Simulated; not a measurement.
Values are calculated unless marked as measured or tabulated.
All-electron atom: As4+ in [Ar] 3d10 4s1.

Code: a radial shooting solver on a logarithmic mesh with Libxc functionals. Model: scalar-relativistic Kohn-Sham, exchange-only LDA, spin-polarised, spherical densities, finite nucleus; open shells are filled with parallel spins first; Fermi nuclear charge, rms radius 4.0968 fm.

Energy parts (hartree):
part                   energy
total             -2251.07518
kinetic            2295.72094
electron-nucleus  -5380.60909
Hartree             910.19839
exchange            -76.38542

Orbitals (lengths in bohr, moments of r in powers of bohr; <r^-3> diverges for s and p1/2; r(max) is where P^2 peaks):
1s up: occ. 1; eigenvalue (hartree) -431.7073; r(max) 0.02978
1s down: occ. 1; eigenvalue (hartree) -431.7029; r(max) 0.02978
2s up: occ. 1; eigenvalue (hartree) -56.32560; r(max) 0.1703
2s down: occ. 1; eigenvalue (hartree) -56.32366; r(max) 0.1703
2p up: occ. 3; eigenvalue (hartree) -49.66372; r(max) 0.1363; <r^-3> 1105
2p down: occ. 3; eigenvalue (hartree) -49.66150; r(max) 0.1363; <r^-3> 1105
3s up: occ. 1; eigenvalue (hartree) -8.74123; r(max) 0.5222
3s down: occ. 1; eigenvalue (hartree) -8.73550; r(max) 0.5222
3p up: occ. 3; eigenvalue (hartree) -6.67990; r(max) 0.5209; <r^-3> 153.8
3p down: occ. 3; eigenvalue (hartree) -6.67272; r(max) 0.5209; <r^-3> 154.2
3d up: occ. 5; eigenvalue (hartree) -3.27362; r(max) 0.4748; <r^-3> 17.10
3d down: occ. 5; eigenvalue (hartree) -3.26051; r(max) 0.4742; <r^-3> 17.26
4s up: occ. 1; eigenvalue (hartree) -2.09822; r(max) 1.501
4s down: occ. 0; eigenvalue (hartree) -1.99494; r(max) 1.483

The highest occupied level is 4s up at -57.095 eV. For comparison, the ionisation energy in NIST's Atomic Spectra Database is 62.8 eV (measured). In exact Kohn-Sham theory the highest level is minus the ionisation energy, but local and semilocal functionals leave it too shallow, through self-interaction and a potential that decays too fast; potentials with the right tail come closer. The density falls to 0.001 e/bohr^3 at r = 2.83 bohr. The spin density at the nucleus is 32.75 e/bohr^3 (1s 0.19, 2s 0.08, 3s -0.28, 4s 32.75). Spin moment in Bohr magnetons: 1. Summed over all electrons, <r^2> = 12.60 bohr^2, which gives a Langevin (diamagnetic) susceptibility term of -9.98 x 10^-6 cm^3/mol.

Cost: the calculation behind this took 0.14 s (wall time) on one thread (processor not recorded).
